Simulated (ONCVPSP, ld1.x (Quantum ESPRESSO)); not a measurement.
## Pseudopotentials across the periodic table

Generated with ld1.x 7.5 (TM, RRKJ, ultrasoft, PAW), atompaw 4.2 or ONCVPSP 4.0.1. The cutoff is in Ry: for ld1.x and atompaw files where the sum of valence levels is converged to 10 mRy in a Bessel basis, for ONCV files where the hardest occupied wave has 1 mHa per electron of residual kinetic energy. The error is the largest all-electron minus pseudo excitation energy over each file’s own test configurations (ionisations up to +4, promotions, holes and added fractions of an electron), all of which were solved. The labels leave out finer settings (local radius, basis sizes, second energies), which also bear on the numbers. Spin-polarised tests are not counted. The rows are a selection from randomly drawn settings: files with unsolved tests, undetermined cutoffs or missed reference levels are left out.

A true bound ghost makes a file unfit for plane-wave use even where its test errors are small: the radial tests pick states by their node count and pass the ghost by.

| element | potential | cutoff (Ry) | largest error (meV) | bound ghosts |
| --- | --- | --- | --- | --- |
| Li | ONCV, PBE, fully relativistic, rc 0.90/0.75/0.95 (spd), local smoothed, core correction no, reference 1s2 2s1, qcut 15.7/12.4/10.8, projectors 2/1/3 | 137 | +307 | none |
| O | TM semilocal, PBE, scalar-relativistic, rc 0.60/1.45/1.45 (spd), local s, core correction no, reference 2s2 2p4 | 200 | +631 | none |
| Si | ONCV, PBE, scalar-relativistic, rc 1.85/1.90 (sp), local smoothed, core correction no, reference 3s2 3p1.75, qcut 3.9/4.6, projectors 2/2 | 14 | +4.0 | none |
| Se | ONCV, PBE, fully relativistic, rc 1.65/1.25/1.60 (spd), local smoothed, core correction yes, reference 4s2 4p3.5, qcut 3.9/6.1/6.2, projectors 2/2/1 | 165 | -31 | p3/2, p1/2 |
| Rh | ONCV, PBE, scalar-relativistic, rc 1.40/1.25/1.70 (spd), local smoothed, core correction yes, reference 4s2 4p6 4d8 5s1, qcut 7.2/5.4/7.8, projectors 3/2/1 | 141 | -2.6 | none |
| Te | ONCV, PBE, scalar-relativistic, rc 1.70/2.00 (sp), local smoothed, core correction yes, reference 5s2 5p4, qcut 3.7/4.1, projectors 2/2 | 16 | -566 | s |
| Po | ONCV, LDA (Perdew-Wang 92), scalar-relativistic, rc 1.45/2.40/1.45 (spd), local s, core correction yes, reference 5d10 6s2 6p3.5, qcut 4/3.9/12.1, projectors 0/2/2 | 145 | -189 | none |

Question: Fill in the row for Bk: ONCV, PBE, scalar-relativistic, rc 2.10/3.35/3.15/1.45 (spdf), local smoothed, core correction yes, reference 5f9 6s2 6p6 7s1.5 7p0.5, qcut 5.9/3.8/3.6/11.6, projectors 2/2/2/2.

Answer: cutoff 108 Ry, largest error -16 meV, bound ghosts: none.

Question: Fill in the row for Ga: ONCV, PBE, fully relativistic, rc 2.00/2.10/1.25 (spd), local smoothed, core correction no, reference 3d10 4s2, qcut 2.8/3.5/14.6, projectors 2/2/2.

Answer: cutoff 153 Ry, largest error +33 meV, bound ghosts: s.

Run times: 9 timed runs behind this took 2 to 8 s of wall time each (median 4.2 s), on one thread (processor not recorded).
